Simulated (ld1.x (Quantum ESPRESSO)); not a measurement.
# Pseudopotential generation for nickel: TM, PBEsol, non-relativistic.

```
Element                 : Ni (Z = 28)
Generator               : ld1.x (Quantum ESPRESSO) 7.5
Type                    : norm-conserving Troullier–Martins (Kleinman–Bylander form)
Functional              : PBEsol
Relativity              : non-relativistic
Frozen core             : [Ar]
Valence charge          : 10
Reference configuration : 3d8 4s2 4p0
Partial waves           : 4s (bound): rc 2.40 bohr; 4p (bound, empty): rc 3.00 bohr; 3d (bound): rc 1.10 bohr
Local potential         : all-electron potential smoothed inside 1.30 bohr (lloc = -1)
Core correction         : none
```

All-electron outer shells of the reference configuration (PBEsol, non-relativistic, ld1.x):

```csv
shell,level (eV),outermost node (bohr),outermost maximum (bohr)
3p,-70.58,0.27,0.65
3d,-9.24,–,0.63
4s,-5.54,0.93,2.27
4p,-1.23,1.01,3.17
```

Calculated quality:

- Cutoffs needed: 180 Ry and 300 Ry (the cutoffs (Ry, on a coarse ladder) from which the occupation-weighted sum of valence levels, in a spherical-Bessel basis at the reference potential, stays within 10 and 1 mRy of its value at 400 Ry)
- Ghost test: ghost state, extra bound levels that the all-electron valence spectrum of the same l lacks: s at -38.0 eV; a true bound ghost makes a file unfit for plane-wave use (spherical-Bessel basis up to 400 Ry, 20 bohr box)
- Largest excitation error: -203 meV (all-electron minus pseudo) for 3d7 4s2 4p1, out of 7 test configurations

Generation and tests took about 2 s on one core of a shared server CPU.
